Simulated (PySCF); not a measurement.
These 5 structures share the formula C9H10O2. The calculation used PBE0-D3(BJ)/def2-SVP geometry optimisation, gas phase (PySCF). Energies are electronic, without zero-point or thermal terms, for one conformer each. No frequencies were run at this level. Point groups hold within 0.08 Å.

Question: Rank from lowest to highest electronic energy at this level (kcal/mol).
A. `[CH3:1][O:2][CH2:3][c:4]1[cH:5][cH:6][cH:7][cH:8][c:9]1[CH:10]=[O:11]` with C1–O2–C3–C4 180°, O2–C3–C4–C5 0°, C8–C9–C10–O11 180°
B. `[CH3:1][O:2]/[CH:3]=[C:4]1/[CH:5]=[CH:6][C:7]([C:8]([CH3:9])=[O:10])=[CH:11]1` with C1–O2–C3–C4 0°, C6–C7–C8–C9 180°
C. `[CH3:1][CH2:2][c:3]1[cH:4][cH:5][cH:6][cH:7][c:8]1[C:9](=[O:10])[OH:11]` with C1–C2–C3–C4 -95°, C7–C8–C9–O10 171°, C8–C9–O11–H 179° (2-ethylbenzoic acid)
D. `[CH3:1][CH2:2][O:3][C:4](=[O:5])[c:6]1[cH:7][cH:8][cH:9][cH:10][cH:11]1` with C1–C2–O3–C4 83°, C2–O3–C4–O5 1°, O3–C4–C6–C7 -179°
E. `[CH2:1]=[CH:2][C@@H:3]1[CH:4]=[CH:5][CH:6]=[C:7]1[O:8][C:9]([CH3:10])=[O:11]` with C1–C2–C3–C4 -133°, C6–C7–O8–C9 143°, C7–O8–C9–C10 172°

Answer: C (0.0), D (7.9), A (36.0), E (54.5), B (56.9).

As drawn, the lowest has an aromatic ring, an O–H bond and a C(=O)–O unit, which the highest lacks; the highest has a C=C bond outside aromatic rings, which the lowest lacks. Neighbours under 2.5 kcal/mol apart (C=C[C@@H]1C=CC=C1OC(C)=O and CO/C=C1/C=CC(C(C)=O)=C1) can change places with a better method, another conformer or zero-point energy.

```
                  SMILES      E (Eh)  E rel (kcal/mol)  dipole (D)  point group       A, B, C (MHz)
        CCc1ccccc1C(=O)O  -498.54376               0.0        1.43           C1   1399, 1140, 662.2
        CCOC(=O)c1ccccc1  -498.53122               7.9        1.78           C1  2993, 610.8, 532.0
          COCc1ccccc1C=O  -498.48631              36.0        1.68           Cs  1552, 893.7, 571.2
C=C[C@@H]1C=CC=C1OC(C)=O  -498.45690              54.5        1.66           C1  1739, 927.8, 696.6
 CO/C=C1/C=CC(C(C)=O)=C1  -498.45313              56.9        5.52           Cs  2238, 633.8, 497.0
```

Run times: 5 timed runs behind this (PBE0-D3(BJ)/def2-SVP geometry optimisation; inputs of 21 atoms) took 68 s to 10 min of wall time each (median 2.9 min), on 1 to 2 threads of various Arm Neoverse and Intel Xeon processors (where recorded). Some hosts were shared with other jobs.
